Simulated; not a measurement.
Reactions of C2H10N2Si (`C[Si](C)(N)N`).

Gas-phase electronic energies from the program, PBE0-D4/def2-TZVP geometries. CCSD(T)/CBS adds triple-zeta CCSD(T) − MP2 to the extrapolated MP2 energy (def2 sets, frozen cores). Functionals use def2-TZVPP. def2 core potentials past Kr. For Sn, Ta outer-core shells are correlated without core-valence functions, which leaves a few kJ/mol of doubt a bond. One conformer a species, not always the lowest.

```json
{"reaction": "`C[Si](C)(N)N` + `[OH][Sn][Cl]` → `C[O][Sn][Cl]` + `C[SiH](N)N`", "PBE0-D4 (kcal/mol)": "21.4", "CCSD(T)/CBS(def2) (kcal/mol)": "22.0"}
{"reaction": "`C[Si](C)(N)N` + `[F][Al]([F])[SiH3]` → `C[SiH](N)N` + `C[SiH2][Al]([F])[F]`", "PBE0-D4 (kcal/mol)": "1.8", "CCSD(T)/CBS(def2) (kcal/mol)": "2.1"}
{"reaction": "`C[Si](C)(N)N` + `N=C=CO` → `COC=C=N` + `C[SiH](N)N`", "PBE0-D4 (kcal/mol)": "21.2", "CCSD(T)/CBS(def2) (kcal/mol)": "21.3"}
{"reaction": "`C[Si](C)(N)N` + `O[SiH](F)S` → `CO[SiH](F)S` + `C[SiH](N)N`", "PBE0-D4 (kcal/mol)": "25.1", "CCSD(T)/CBS(def2) (kcal/mol)": "25.5"}
{"reaction": "`C[Si](C)(N)N` + `[O]=[Ta]([OH])([F])[F]` → `C[O][Ta](=[O])([F])[F]` + `C[SiH](N)N`", "PBE0-D4 (kcal/mol)": "21.6", "CCSD(T)/CBS(def2) (kcal/mol)": "21.8"}
```

Largest T1 diagnostic: 0.020, for `[O]=[Ta]([OH])([F])[F]`.

Wall times of runs on species here (4 to 15 atoms): PBE0-D4/def2-TZVPP single point (12 runs), 0.75 to 3.7 s each; PBE0-D4/def2-TZVP vibrational analysis (11 runs), 14 s to 2.6 min each. They ran on 2 to 4 threads of various AMD EPYC, Arm Neoverse and Intel Xeon processors (where recorded). Some hosts were shared, so the times are rough. The program was a development build.
